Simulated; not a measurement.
Effect of the nuclear size on the mendelevium ion Md+, [Rn] 5f13 7s1. Method: Dirac Kohn-Sham, LDA (Slater exchange, Perdew-Wang correlation), spin-unpolarised, spherical densities, finite nucleus; open shells are shared between the two j in proportion to 2j + 1; Fermi nuclear charge, rms radius 5.89 fm; computed with a radial shooting solver on a logarithmic mesh with Libxc functionals. The rms radius is varied about that value; shifts are against it.

| rms radius (fm) | total energy shift (eV) | density at nucleus (e/bohr^3) | 1s1/2 shift (meV) | 2s1/2 shift (meV) | 5p1/2 shift (meV) | 6s1/2 shift (meV) | 6p1/2 shift (meV) | 7s1/2 shift (meV) | 7p1/2 (empty) shift (meV) |
|---|---|---|---|---|---|---|---|---|---|
| 5.0731 | -229 | 1.47e+07 | -85900 | -16000 | -29.8 | -57.4 | -3.04 | -4.79 | 0.718 |
| 5.5386 | -100 | 1.381e+07 | -37600 | -7000 | -13.1 | -25.1 | -1.33 | -2.09 | 0.313 |
| 5.8921 | 0 | 1.322e+07 | 0.000 | 0.000 | 0.000 | 0.000 | 0.000 | 0.000 | 0.000 |
| 6.1985 | 88.2 | 1.275e+07 | 33100 | 6170 | 11.5 | 22.1 | 1.18 | 1.84 | -0.276 |
| 6.4813 | 171 | 1.236e+07 | 64100 | 11900 | 22.4 | 42.7 | 2.29 | 3.56 | -0.533 |

Slopes of the eigenvalues against <r^2> in GHz/fm^2, as finite differences over the two radii next to the reference (eigenvalue slopes, not the field-shift constants of lines): 1s1/2 2210000, 2s1/2 411000, 5p1/2 768, 6s1/2 1470, 6p1/2 78.6, 7s1/2 123, 7p1/2 (empty) -18.4.

Timing: 5 timed runs behind this took 0.24 to 0.25 s of wall time each (median 0.24 s), on one thread (processor not recorded).
